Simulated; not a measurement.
The numbers below are computed, except where a source is named.
Species: Am. Configuration: [Rn] 5f7 6d1 7s1 (not the ground configuration). Code: a radial shooting solver on a logarithmic mesh with Libxc functionals. Model: Dirac Kohn-Sham, BLYP, spin-unpolarised, spherical densities, point nucleus; open shells fill j = l - 1/2 first.

Spin-orbit splittings of the eigenvalues, e(l+1/2) - e(l-1/2), with zeta = 2 splitting/(2l+1) and mean radii in bohr:

| shell | occ. | splitting (eV) | zeta (eV) | <r> j=l-1/2 | <r> j=l+1/2 |
|---|---|---|---|---|---|
| 2p | 6 | 4500 | 3000 | 0.04332 | 0.05398 |
| 3p | 6 | 1046 | 697.2 | 0.1314 | 0.1505 |
| 3d | 10 | 208.1 | 83.22 | 0.1295 | 0.1351 |
| 4p | 6 | 277.1 | 184.7 | 0.3015 | 0.3388 |
| 4d | 10 | 50.35 | 20.14 | 0.3342 | 0.3452 |
| 4f | 14 | 13.48 | 3.852 | 0.3314 | 0.3367 |
| 5p | 6 | 68.18 | 45.46 | 0.6493 | 0.7293 |
| 5d | 10 | 10.13 | 4.052 | 0.8094 | 0.8375 |
| 5f | 7 | 1.125 | 0.3215 | 1.369 | 1.458 |
| 6p | 6 | 10.50 | 6.997 | 1.563 | 1.838 |
| 6d | 1 | 0.3431 | 0.1372 | 3.814 | 4.366 |

Run time: the calculation behind this took 0.28 s of wall time on one thread (processor not recorded).
